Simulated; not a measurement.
Results of a calculation; reference values are marked as such.
Species: Pd III. Configuration: [Kr] 4d8. Code: a radial shooting solver on a logarithmic mesh with Libxc functionals. Model: scalar-relativistic Kohn-Sham, PBE, spin-unpolarised, spherical densities, finite nucleus; Fermi nuclear charge, rms radius 4.5318 fm.

Unscreened Slater integrals over Kohn-Sham orbitals (eV). Empty in this configuration: 5s.

integral     value
F0(4d,4d)   18.006
F2(4d,4d)   8.9393
F4(4d,4d)   5.8270
F0(4d,4p)   20.313
F2(4d,4p)   9.9484
G1(4d,4p)   12.477
G3(4d,4p)   7.6110
F0(4d,4s)   20.960
G2(4d,4s)   9.1154
F0(4d,3d)   24.523
F2(4d,3d)   4.6075
F4(4d,3d)   2.0052
G0(4d,3d)   1.4409
G2(4d,3d)   1.6571
G4(4d,3d)   1.2573
F0(4d,5s)   11.370
G2(4d,5s)   2.0098
F0(4p,4p)   23.708
F2(4p,4p)   12.433
F0(4p,4s)   24.747
G1(4p,4s)   16.788
F0(4p,3d)   30.752
F2(4p,3d)   7.2259
G1(4p,3d)   2.2862
G3(4p,3d)   2.2271
F0(4p,5s)   11.811
G1(4p,5s)  0.79977
F0(4s,4s)   25.952
F0(4s,3d)   33.111
G2(4s,3d)   2.6812
F0(4s,5s)   11.921
G0(4s,5s)  0.52427
F0(3d,3d)   69.204
F2(3d,3d)   34.387
F4(3d,3d)   21.916
F0(3d,5s)   12.657
G2(3d,5s)  0.27661
F0(5s,5s)   9.4314

Derived for the open shells (J is the average intra-shell exchange parameter used in DFT+U). 4d: Racah B = F2/49 - 5 F4/441 = 0.1164 eV, C = 35 F4/441 = 0.4625 eV, C/B = 3.97, F4/F2 = 0.652, J = (F2 + F4)/14 = 1.055 eV.

Timing: the calculation behind this took 0.14 s on one thread (processor not recorded).
